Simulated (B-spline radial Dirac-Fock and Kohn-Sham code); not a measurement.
# Form factor and incoherent scattering function of U⁴⁹⁺

System: U⁴⁹⁺ in the configuration [Kr] 4d7.

The computed values come from a B-spline atomic structure program: Dirac-Fock densities. f₀ is the Fourier transform of the spherical electron density, S the Waller-Hartree incoherent function, and s = sin θ/λ. The electron scattering factor follows from the Mott-Bethe formula f_e = 0.023934 Å⁻¹·(Z − f₀)/s².

| s (Å⁻¹) | f₀ | S | f_e (Å) |
| --- | --- | --- | --- |
| 0 | 43.000 | 0.000 | – |
| 0.05 | 42.961 | 0.033 | 469.477 |
| 0.1 | 42.846 | 0.131 | 117.646 |
| 0.15 | 42.654 | 0.292 | 52.491 |
| 0.2 | 42.388 | 0.515 | 29.685 |
| 0.25 | 42.050 | 0.796 | 19.128 |
| 0.3 | 41.643 | 1.133 | 13.392 |
| 0.35 | 41.170 | 1.519 | 9.931 |
| 0.4 | 40.636 | 1.951 | 7.683 |
| 0.45 | 40.044 | 2.424 | 6.141 |
| 0.5 | 39.400 | 2.932 | 5.036 |
| 0.6 | 37.974 | 4.032 | 3.592 |
| 0.7 | 36.401 | 5.210 | 2.716 |
| 0.8 | 34.727 | 6.430 | 2.142 |
| 0.9 | 32.994 | 7.660 | 1.744 |
| 1 | 31.244 | 8.878 | 1.454 |
| 1.1 | 29.514 | 10.068 | 1.236 |
| 1.2 | 27.836 | 11.222 | 1.066 |
| 1.4 | 24.730 | 13.407 | 0.821 |
| 1.6 | 22.052 | 15.432 | 0.654 |
| 1.8 | 19.834 | 17.308 | 0.533 |
| 2 | 18.038 | 19.038 | 0.443 |
| 2.5 | 14.863 | 22.711 | 0.295 |
| 3 | 12.595 | 25.532 | 0.211 |
| 3.5 | 10.611 | 27.759 | 0.159 |
| 4 | 8.854 | 29.614 | 0.124 |
| 5 | 6.374 | 32.574 | 0.082 |
| 6 | 5.135 | 34.791 | 0.058 |

f₀ starts at the number of electrons, 43, and has fallen to half at s ≈ 1.65 Å⁻¹. The sum of ⟨r²⟩ over the electrons is 2.100 bohr². For an ion f_e diverges as s goes to zero, because of the net charge.
